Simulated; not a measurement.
Values are calculated unless marked as measured or tabulated.
Cm, 96 electrons, occupied as [Rn] 5f7 7s2 7d1 (not the ground configuration).

Level of theory: scalar-relativistic Kohn-Sham, LDA (Slater exchange, Perdew-Wang correlation), spin-polarised, spherical densities, finite nucleus; open shells are filled with parallel spins first (spin-orbit coupling, left out, can overturn this in heavy ions); Fermi nuclear charge, rms radius 5.8153 fm (a radial shooting solver on a logarithmic mesh with Libxc functionals).

Energy parts (hartree):
part                       energy
total                 -31184.1701
kinetic                37302.0294
electron-nucleus      -79505.6940
Hartree                11514.2257
exchange-correlation    -494.7312

Orbitals (lengths in bohr, moments of r in powers of bohr; <r^-3> diverges for s and p1/2; r(max) is where P^2 peaks; r(90%) holds 90 % of the orbital's charge):
orbital  occ.  eigenvalue (hartree)    r(max)  <r^-3>  r(90%)       <r^4>
1s up       1             -4726.455  0.007518       -  0.0238   1.561e-07
1s down     1             -4726.455  0.007518       -  0.0238   1.561e-07
2s up       1             -898.8075   0.04522       -  0.0841  0.00002091
2s down     1             -898.8057   0.04522       -  0.0841  0.00002091
2p up       3             -735.9458   0.03910   57000  0.0830  0.00001986
2p down     3             -735.9441   0.03910   57000  0.0830  0.00001986
3s up       1             -230.2860    0.1283       -   0.204   0.0007358
3s down     1             -230.2563    0.1283       -   0.204   0.0007357
3p up       3             -185.5201    0.1321   14060   0.215   0.0009055
3p down     3             -185.4892    0.1321   14060   0.215   0.0009054
3d up       5             -149.0246    0.1082    1501   0.203   0.0007028
3d down     5             -148.9995    0.1082    1502   0.203   0.0007027
4s up       1             -60.32691    0.2850       -   0.428     0.01455
4s down     1             -60.30484    0.2851       -   0.428     0.01455
4p up       3             -45.71900    0.3067    3783   0.467     0.02063
4p down     3             -45.69851    0.3067    3782   0.467     0.02061
4d up       5             -31.85438    0.3093   371.4   0.495     0.02557
4d down     5             -31.83183    0.3093   371.4   0.495     0.02552
4f up       7             -17.47529    0.2660   84.54   0.505     0.02746
4f down     7             -17.44382    0.2661   84.56   0.505     0.02734
5s up       1             -13.93852    0.5853       -   0.865      0.2477
5s down     1             -13.84070    0.5845       -   0.863      0.2454
5p up       3              -9.31569    0.6527   943.0   0.985      0.4136
5p down     3              -9.19364    0.6513   951.3   0.982      0.4095
5d up       5              -4.68144    0.7324   76.71    1.17      0.8160
5d down     5              -4.53887    0.7301   77.50    1.17      0.8115
5f up       7              -0.48967    0.9195   8.680    1.92       6.625
5f down     0              -0.35153    0.9189   8.361    2.04       8.900
6s up       1              -2.29799     1.229       -    1.90       5.722
6s down     1              -2.16551     1.234       -    1.92       6.009
6p up       3              -1.17923     1.475   154.3    2.39       14.33
6p down     3              -1.08139     1.491   144.8    2.45       15.84
7s up       1              -0.30062     3.030       -    4.99       269.8
7s down     1              -0.28235     3.114       -    5.12       297.0
7d up       1              -0.02892     9.519  0.2546    15.5       24460
7d down     0              -0.01992     10.21  0.2212    17.1       36080

The highest occupied level is 7d up at -0.787 eV. The configuration is held as typed, so some empty levels lie below it. Summed over all electrons, <r^2> = 206.5 bohr^2, which gives a Langevin (diamagnetic) susceptibility term of -164 x 10^-6 cm^3/mol. The density falls to 0.001 e/bohr^3 at r = 4.86 bohr. The spin density at the nucleus is -2.20 e/bohr^3 (1s 0.07, 2s -4.34, 3s -18.97, 4s 13.85, 5s -76.68, 6s 63.71, 7s 20.17). Spin moment in Bohr magnetons: 8. The electron density at the nucleus is 9.607e+06 e/bohr^3 (large components only).

Run time: the calculation behind this needed 0.52 s (wall time) on one thread (processor not recorded).
